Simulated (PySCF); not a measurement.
# Property card for `[CH2](N)[GeH2][SH]`

Species: CH₇GeNS.
Z-matrix (Å and degrees, PBE0-D3(BJ)/def2-SVP geometry), rows numbered from 1:
```
N 
C   1  1.4509
Ge  2  1.9765  1  109.40
S   3  2.2182  2  102.75  1   -43.23
H   1  1.0174  2  111.87  3   165.06
H   1  1.0178  2  111.52  3   -74.93
H   2  1.1080  1  115.52  3   124.97
H   2  1.1016  1  108.85  3  -114.70
H   3  1.5400  2  111.76  1  -162.39
H   3  1.5464  2  110.41  1    75.85
H   4  1.3677  3   86.42  2    21.87
```

Among its groups: amine.

**PBE0-D3(BJ)/def2-SVP geometry optimisation, gas phase (PySCF)**

* Point group: C1
* Rotational constants A, B, C: 4.169, 2.834, 1.814 GHz

From CAM-B3LYP/def2-SVPD ground state, ΔSCF and vertical TDDFT (core frozen in the response) (PySCF):

- Dipole moment: 3.54 D
- HOMO energy: -8.15 eV
- LUMO energy: 0.84 eV
- HOMO–LUMO gap: 8.99 eV
- Lowest singlet excitation: 5.69 eV (218 nm, f = 0.022)
- Strongest line among the 10 lowest singlet transitions: S9 at 7.61 eV (163 nm, f = 0.156)
- Lowest triplet excitation (Tamm–Dancoff): 5.26 eV
- Static isotropic polarisability: 75.7 au
- Vertical ionisation energy: 9.04 eV
- Electronic spatial extent ⟨r²⟩ about the centre of nuclear charge: 678 bohr²

**PBE0/pcSseg-1 ground state and GIAO shieldings, non-relativistic (PySCF)**

- Lowest Hirshfeld atomic charge: -0.20 e on N1
- Highest Hirshfeld atomic charge: +0.31 e on Ge3
- 13C chemical shifts (computed TMS as zero) by class: 30.3 (C2) ppm
- 1H chemical shifts (computed TMS as zero) by class: 4.76 (H9/H10), 3.42 (H11), 2.44 (H7/H8), 0.30 (H5/H6) ppm
- Isotropic shieldings of nuclei other than C and H, by class: 240 (N1), 830 (S4), 1409 (Ge3) ppm
- Mayer bond orders between heavy atoms: N1–C2 0.99, C2–Ge3 0.92, Ge3–S4 1.09

Monoisotopic mass (most abundant isotopes): 138.9511 u.

The rotational constants make it an asymmetric top with κ = (2B − A − C)/(A − C) = -0.13, nearer the prolate limit (−1). A dipole of 3.54 D is allowed in C1, and pure rotational transitions are dipole-allowed. The ΔSCF ionisation energy exceeds −ε(HOMO) by 0.89 eV with CAM-B3LYP. The 10 singlets span 5.69 to 7.75 eV, and their oscillator strengths add up to 0.34. The polarisability is 11.22 Å³ as a volume (1 au = 0.148185 Å³), or 1.11 au for each of the 68 electrons. The principal polarisabilities are 65.6, 77.3 and 84.2 au; their mean is the isotropic value.

The calculation is non-relativistic and has no spin–orbit coupling, an omission that weighs most on germanium. Atoms bound to Ge lack the heavy atom's spin–orbit term in their shielding, so their NMR values are less reliable. NMR classes are plain means over equivalent atoms (diastereotopic ones count apart unless rotation or inversion swaps them), as if these changed places fast; in this geometry the members of some classes differ.

For the TDDFT job (CAM-B3LYP/def2-SVPD), time: 78 s. Hardware: an Arm Neoverse V2 with one thread, shared host.

One conformer stands for the species.
